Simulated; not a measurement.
Consider the substitution at a C–C bond: `CC(=N)CF` + `N[Si](O)(F)Cl` → `CN[Si](O)(F)Cl` + `N=CCF`.

Computed with an electronic-structure code on PBE0-D4/def2-TZVP structures; ΔE is electronic, products minus reactants. CCSD(T)/CBS is the MP2 limit (def2-TZVPP, def2-QZVPP) plus CCSD(T) − MP2 in def2-TZVPP, frozen cores. Functionals use def2-TZVPP. One conformer a species, not always the lowest.

`CC(=N)CF`:

Z-matrix (Å, degrees):
```
C
C 1 1.495
H 1 1.094 2 110.9
H 1 1.088 2 109.5 3 -120.6
H 1 1.094 2 110.9 3 118.8
N 2 1.263 1 121.1 3 120.3
C 2 1.506 1 114.9 3 -59.6
H 6 1.021 2 110.1 1 -180.0
F 7 1.374 2 111.5 1 180.0
H 7 1.096 2 110.1 1 59.6
H 7 1.096 2 110.1 1 -59.7
```

`N[Si](O)(F)Cl`:

Z-matrix (Å, degrees):
```
Si
O 1 1.622
F 1 1.583 2 103.4
N 1 1.687 2 111.9 3 124.3
Cl 1 2.038 2 113.3 3 -115.0
H 2 0.958 1 117.0 3 -178.2
H 4 1.006 1 120.7 2 156.7
H 4 1.007 1 120.9 2 -52.9
```

`CN[Si](O)(F)Cl`:

```xyz
11

C    -0.766    1.342    0.055
N    -0.762   -0.106    0.146
Si    0.557   -1.073   -0.270
O     1.890   -0.698    0.576
F     0.087   -2.567   -0.018
Cl    1.151   -0.950   -2.214
H     0.248    1.720    0.194
H    -1.125    1.706   -0.914
H    -1.388    1.778    0.840
H    -1.676   -0.525    0.078
H     1.784   -0.628    1.527
```

`N=CCF`:

```xyz
8

N     0.911    0.508   -1.290
C     0.742   -0.105   -0.203
C    -0.528   -0.194    0.584
F    -1.543    0.496   -0.031
H     0.038    0.955   -1.579
H     1.589   -0.638    0.241
H    -0.378    0.222    1.587
H    -0.831   -1.243    0.691
```

```csv
level,ΔE (kJ/mol)
PBE-D4,63.9
r2SCAN,69.1
```

Question: What does CCSD(T)/CBS give? (Best estimate.)

Answer: The calculation gave: +66.9 kJ/mol. The listed levels differ from it by -3.0, 2.2 kJ/mol.

Largest T1 diagnostic among the species: 0.012.

In def2-TZVPP, CCSD(T) changes the Hartree–Fock value by +3.2 kJ/mol (the triples alone add +0.6 kJ/mol) and MP2 changes it by +7.7 kJ/mol.

CCSD(T)/CBS has its own doubt, a few kJ/mol and more with outer-core shells, so smaller differences from it don't rank the levels.

Wall-clock times of runs on species here (8 to 11 atoms): PBE-D4/def2-TZVPP single point (4 runs), 1.9 to 3 s each; PBE0-D4/def2-TZVPP single point (4 runs), 1.9 to 3.8 s each; MP2/def2-QZVPP single point (4 runs), 16 to 23 s each; PBE0-D4/def2-TZVP relaxation (4 runs), 15 to 59 s each; PBE0-D4/def2-TZVP vibrational analysis (3 runs), 74 s to 3.1 min each; CCSD(T)/def2-TZVPP single point (4 runs), 53 s to 4.9 min each. They ran on 2 to 4 threads of AMD EPYC 7R43 or Arm Neoverse V2 (where recorded). Some hosts were shared, and the program was a development build.
